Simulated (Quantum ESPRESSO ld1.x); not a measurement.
All-electron atom: Hf II in [Xe] 4f14 5d1 6s2. Calculated with ld1.x of Quantum ESPRESSO 7.5: Dirac Kohn-Sham, BLYP, spin-unpolarised, spherical densities, point nucleus; open shells fill j = l - 1/2 first.

Normalised radial functions P(r) = r R(r) (large component), r in bohr:

r	5s1/2	5d3/2
0.00371	0.1415	0.0002
0.004319	0.1524	0.0003
0.005028	0.1625	0.0004
0.005854	0.1710	0.0006
0.006815	0.1770	0.0008
0.007933	0.1797	0.0012
0.009236	0.1776	0.0018
0.01075	0.1695	0.0027
0.01252	0.1539	0.0039
0.01457	0.1293	0.0056
0.01696	0.0948	0.0082
0.01975	0.0498	0.0117
0.02299	-0.0050	0.0167
0.02676	-0.0677	0.0236
0.03116	-0.1340	0.0329
0.03627	-0.1976	0.0453
0.04223	-0.2495	0.0611
0.04916	-0.2790	0.0808
0.05723	-0.2749	0.1041
0.06663	-0.2281	0.1302
0.07756	-0.1352	0.1571
0.0903	-0.0023	0.1813
0.1051	0.1519	0.1979
0.1224	0.2962	0.2005
0.1425	0.3903	0.1829
0.1659	0.3957	0.1398
0.1931	0.2895	0.0697
0.2248	0.0791	-0.0228
0.2617	-0.1901	-0.1261
0.3046	-0.4406	-0.2219
0.3546	-0.5846	-0.2884
0.4129	-0.5560	-0.3061
0.4806	-0.3386	-0.2634
0.5595	0.0227	-0.1607
0.6514	0.4381	-0.0106
0.7583	0.8050	0.1665
0.8828	1.0424	0.3464
1.028	1.1130	0.5067
1.196	1.0283	0.6292
1.393	0.8373	0.7033
1.621	0.6045	0.7262
1.888	0.3866	0.7020
2.198	0.2177	0.6398
2.558	0.1068	0.5508
2.978	0.0450	0.4469
3.467	0.0159	0.3395
4.036	0.0046	0.2395
4.699	0.0011	0.1552
5.47	0.0002	0.0911
6.368	0.0000	0.0475
7.414	0.0000	0.0216
8.631	0.0000	0.0084
10.05	0.0000	0.0028

5s1/2: eigenvalue -75.824 eV, 4 radial nodes at r = 0.0227, 0.0905, 0.235, 0.555 bohr, <r> = 1.13 bohr, 90 % of the charge inside 1.63 bohr. 5d3/2: eigenvalue -10.828 eV, 2 radial nodes at r = 0.217, 0.658 bohr, <r> = 2.14 bohr, 90 % of the charge inside 3.39 bohr.

The run behind this took 0.8 s of wall time on one thread (processor not recorded).
